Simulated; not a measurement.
Reaction (redistribution): `C=[CH][SnH3]` + `CSC#C[SeH]` → `C[S][SnH3]` + `C=CC#C[SeH]`

Computed with an electronic-structure code on PBE0-D4/def2-TZVP structures; ΔE is electronic, products minus reactants. CCSD(T)/CBS is the MP2 limit (def2-TZVPP, def2-QZVPP) plus CCSD(T) − MP2 in def2-TZVPP, frozen cores. Functionals use def2-TZVPP. B3LYP here is the variant with VWN-RPA as its local correlation; programs differ in this. def2 core potentials past Kr. For Se, Sn outer-core shells are correlated without core-valence functions, which leaves a few kJ/mol of doubt a bond. Scalar relativity is left out up to krypton. Each species was taken in one conformer, which may not be the lowest.

```
             level  ΔE (kcal/mol)
             B3LYP          -22.4
SCS-MP2/def2-TZVPP          -20.8
    MP2/def2-QZVPP          -21.6
      HF/CBS(def2)          -24.2
```

**Question.** What does CCSD(T)/CBS give? (An estimate is asked.)

**Answer.** Computed: -22.0 kcal/mol. The listed levels differ from it by -0.4, 1.2, 0.4, -2.2 kcal/mol.

Largest T1 diagnostic among the species: 0.013.

In def2-TZVPP, CCSD(T) changes the Hartree–Fock value by +3.5 kcal/mol (the triples alone add +0.5 kcal/mol) and MP2 changes it by +3.4 kcal/mol.

CCSD(T)/CBS has its own doubt, a few kJ/mol and more with outer-core shells, so smaller differences from it don't rank the levels.

Wall-clock times of runs on species here (9 atoms): PBE0-D4/def2-TZVPP single point (4 runs), 1.6 to 4.6 s each; MP2/def2-QZVPP single point (4 runs), 11 to 27 s each; PBE0-D4/def2-TZVP vibrational analysis (3 runs), 69 s to 2.9 min each; CCSD(T)/def2-TZVPP single point (4 runs), 27 s to 2.9 min each. They ran on 2 to 4 threads of Arm Neoverse V2 (where recorded). Some hosts were shared, so the times are rough. The program was a development build.
